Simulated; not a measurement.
Reactions of `[CH3][SbH][C](C)=O`.

Computed with an electronic-structure code on PBE0-D4/def2-TZVP structures; ΔE is electronic, products minus reactants. CCSD(T)/CBS adds triple-zeta CCSD(T) − MP2 to the extrapolated MP2 energy (def2 sets, frozen cores). This one scheme is used for every species, atoms too. Functionals use def2-TZVPP. B3LYP here is the variant with VWN-RPA as its local correlation; programs differ in this. No spin–orbit coupling; open shells (•) take unrestricted orbitals. Spin–orbit coupling would lower the free atoms: a little for C, O. def2 core potentials past Kr. Bonds to Sb are less sure, by a few kJ/mol each and by 10 to 20 or more in all where they break to atoms, as the def2 sets lack core-valence functions. One conformer a species, not always the lowest.

```tsv
reaction	ωB97M-V (eV)	r2SCAN-D4 (eV)	B3LYP-D4 (eV)	CCSD(T)/CBS(def2) (eV)
`[CH3][SbH][C](C)=O` + CH₃SH → `C[S][SbH][CH3]` + acetaldehyde	-0.64	-0.59	-0.63	-0.64
`[CH3][SbH][C](C)=O` + H₂S → `[CH3][SbH][SH]` + acetaldehyde	-0.65	-0.59	-0.62	-0.62
`[CH3][SbH][C](C)=O` → `C[C]=O`• + `[CH3][SbH]`•	2.07	2.03	2.04	2.24
`[CH3][SbH][C](C)=O` → `C[CH]1C[O][SbH]1`	0.22	0.32	0.37	0.16
`[CH3][SbH][C](C)=O` + ethanol → `CC[O][SbH][CH3]` + acetaldehyde	-0.24	-0.15	-0.22	-0.22
`[CH3][SbH][C](C)=O` → 3 C• + 7 H• + O• + Sb•	45.84	45.95	46.01	45.86
`[CH3][SbH][C](C)=O` + CH₄ → `[CH3][SbH][CH3]` + acetaldehyde	0.16	0.28	0.25	0.17
`[CH3][SbH][C](C)=O` → `C[C@H]1O[C@@H]1[SbH2]`	1.26	1.33	1.42	1.33
`[CH3][SbH][C](C)=O` + NH₃ → `CC(N)=O` + `[CH3][SbH2]`	-0.52	-0.50	-0.46	-0.35
`[CH3][SbH][C](C)=O` + H₂O → `[CH3][SbH][OH]` + acetaldehyde	-0.21	-0.15	-0.17	-0.14
```

Largest T1 diagnostic: 0.019, for `C[C]=O`•.

Wall-clock times of runs on species here (3 to 14 atoms): PBE0-D4/def2-TZVPP single point (19 runs), 0.2 to 5.5 s each on 2 to 4 threads, plus one NVIDIA H100 GPU for one of the runs; PBE0-D4/def2-TZVP vibrational analysis (14 runs), 0.8 s to 2.2 min each on 2 to 4 threads. They ran on various AMD EPYC, Arm Neoverse and Intel Xeon processors (where recorded). Some hosts and some GPUs were shared, and the program was a development build.
